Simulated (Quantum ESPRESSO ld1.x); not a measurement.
Results of a calculation; reference values are marked as such.
These are the eigenvalues of the occupied orbitals of an atom or ion with whole-number occupations (eV). Code: ld1.x of Quantum ESPRESSO 7.5. Model: Dirac Kohn-Sham, PBEsol, spin-unpolarised, spherical densities, point nucleus.

orbital  eigenvalue
1s1/2       -149124
2s1/2      -33925.8
2p1/2      -33051.2
2p3/2      -27133.0
3s1/2      -12923.0
3p1/2      -12574.6
3p3/2      -11035.8
3d3/2      -10581.6
3d5/2      -10271.5

Which element is it, and in what charge state? The configuration may be excited. Open shells, if any, are shared by 2j + 1.

Answer. Z = 100, fermium, charge +78: Fm78+ in [Ar] 3d4. The list shows which subshells hold electrons but not how many an open one holds; the 1s level, -5480.2 hartree, gives Z - s = 104.7 by -(Z - s)^2/2, which with screening and relativity narrows Z to a few neighbours, and the depths of the outer levels then fix element, charge and occupations together.

Cost: the run behind this needed 0.67 s of wall time on one thread (processor not recorded).
